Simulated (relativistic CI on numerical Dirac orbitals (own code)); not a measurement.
## Slater and spin-orbit integrals, Lv LXI

Calculated at this level of theory: Dirac-Coulomb-Breit CI, orbitals from a KLI potential per configuration, model QED (radiative potential, 1s self-energy scaled to tabulated hydrogen-like ionisation energies up to Z = 110 and extrapolated), unscaled Slater integrals (own radial code, finite nucleus).

Slater integrals F^k, G^k are unscaled and averaged over j, outside the closed core [Ar] 3d10; ζ comes from projecting the Hamiltonian with its Breit term on Σ l·s of the shell.

- 4s²4p⁶4d¹⁰4f¹⁰: F^2(4f,4f) = 478620, F^4(4f,4f) = 313990, F^6(4f,4f) = 230290, ζ(4f) = 112050 cm⁻¹; <r>(4f) = 0.2224, <r^2>(4f) = 0.05615 (bohr units).
- 4s²4p⁶4d⁹4f¹¹: ζ(4d) = 516330, F^2(4f,4f) = 478070, F^4(4f,4f) = 313600, F^6(4f,4f) = 230000, F^2(4d,4f) = 417890, F^4(4d,4f) = 270710, G^1(4d,4f) = 415900, G^3(4d,4f) = 289850, G^5(4d,4f) = 213860, ζ(4f) = 111500 cm⁻¹; <r>(4d) = 0.24, <r^2>(4d) = 0.06611, <r>(4f) = 0.2226, <r^2>(4f) = 0.05626 (bohr units).
- 4s²4p⁶4d⁸4f¹²: F^2(4d,4d) = 413530, F^4(4d,4d) = 280760, ζ(4d) = 516040, F^2(4f,4f) = 477510, F^4(4f,4f) = 313210, F^6(4f,4f) = 229710, F^2(4d,4f) = 417690, F^4(4d,4f) = 270600, G^1(4d,4f) = 416080, G^3(4d,4f) = 289870, G^5(4d,4f) = 213840, ζ(4f) = 110950 cm⁻¹; <r>(4d) = 0.2401, <r^2>(4d) = 0.06618, <r>(4f) = 0.2228, <r^2>(4f) = 0.05637 (bohr units).

Problem. Give the Racah parameters of the d shell in 4s²4p⁶4d⁸4f¹².

Solution. B = F²/49 − 5F⁴/441 = 5256 cm⁻¹ and C = 35F⁴/441 = 22283 cm⁻¹.

Averages of the first 10 configurations, taken without configuration mixing, which lowers the lowest level and can move excited configurations by several eV; other configurations of the list can lie among them:

```
   Configuration  Parity  States  Average energy above the lowest level (eV)
  4s²4p⁶4d¹⁰4f¹⁰    even    1001                                       101.7
   4s²4p⁶4d⁹4f¹¹     odd    3640                                       690.2
   4s²4p⁶4d⁸4f¹²    even    4095                                      1283.2
 4s²4p⁶4d¹⁰4f⁹5s     odd    4004                                       672.3
4s²4p⁶4d¹⁰4f⁸5s²    even    3003                                      1261.6
  4s²4p⁵4d¹⁰4f¹¹    even    2184                                      1518.4
  4s²4p⁴4d¹⁰4f¹²    even    1365                                      2936.8
   4s4p⁶4d¹⁰4f¹¹     odd     728                                      2443.7
   4s²4p⁵4d⁹4f¹²     odd    5460                                      2107.2
     4p⁶4d¹⁰4f¹²    even      91                                      4791.2
```

The calculation behind this took 1.3 s of wall time on one thread (processor not recorded).
